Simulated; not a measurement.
Reactions of CH$_{7}$Al$_{2}$B, SMILES `C[BH][AlH][AlH2]`.

Program: an electronic-structure code. Geometries: PBE0-D4/def2-TZVP. ΔE: electronic, gas phase. CCSD(T)/CBS adds triple-zeta CCSD(T) − MP2 to the extrapolated MP2 energy (def2 sets, frozen cores). This one scheme is used for every species. Functionals use def2-TZVPP. One conformer a species, not always the lowest. Close contacts that the SMILES don't draw, and that count in the energies: H···Al 1.95 Å in `CB[NH][AlH2]`.

```csv
reaction,CCSD(T)/CBS(def2) (eV)
`C[BH][AlH][AlH2]` + H₂ → `C[BH][AlH2]` + `[AlH3]`,?
`C[BH][AlH][AlH2]` + HCl → `[AlH2][Cl]` + `C[BH][AlH2]`,-1.67
`C[BH][AlH][AlH2]` + `CBN[SiH2]C` → `CB[NH][AlH2]` + `C[BH][AlH][SiH2]C`,-0.31
`C[BH][AlH][AlH2]` + H–F → `C[BH][AlH][F]` + `[AlH3]`,?
`C[BH][AlH][AlH2]` + `N[SiH2]F` → `F[SiH2][NH][AlH2]` + `C[BH][AlH2]`,-1.02
`C[BH][AlH][AlH2]` + `C=C(N)[SiH3]` → `C=C([SiH3])BC` + `[NH2][AlH][AlH2]`,-2.14
`C[BH][AlH][AlH2]` + H₂O → `C[BH][AlH][OH]` + `[AlH3]`,-1.35
`C[BH][AlH][AlH2]` + `C=C(N)[SiH3]` → `C=C([SiH3])[NH][AlH2]` + `C[BH][AlH2]`,-0.97
`C[BH][AlH][AlH2]` + NH₃ → `[NH2][AlH][AlH2]` + `BC`,-1.31
`C[BH][AlH][AlH2]` + `C=CF` → `F/C=[CH]/[AlH2]` + `C[BH][AlH2]`,?
```

**Question.** Fill in the missing values. (An estimate is asked.)

**Answer.** Computed: `C[BH][AlH][AlH2]` + H₂ → `C[BH][AlH2]` + `[AlH3]`: -0.07 eV; `C[BH][AlH][AlH2]` + H–F → `C[BH][AlH][F]` + `[AlH3]`: -1.87 eV; `C[BH][AlH][AlH2]` + `C=CF` → `F/C=[CH]/[AlH2]` + `C[BH][AlH2]`: -0.17 eV.

Largest T1 diagnostic: 0.013, for `C=C([SiH3])[NH][AlH2]`.

Wall-clock times of runs on species here (2 to 15 atoms): PBE0-D4/def2-TZVPP single point (23 runs), 0.05 to 6.5 s each; PBE0-D4/def2-TZVP relaxation (23 runs), 0.15 s to 2.1 min each; CCSD(T)/def2-TZVPP single point (23 runs), 0.1 s to 22 min each; PBE0-D4/def2-TZVP vibrational analysis (20 runs), 0.15 s to 5.3 min each. They ran on 2 to 4 threads of various AMD EPYC, Arm Neoverse and Intel Xeon processors (where recorded). Some hosts were shared, and the program was a development build.
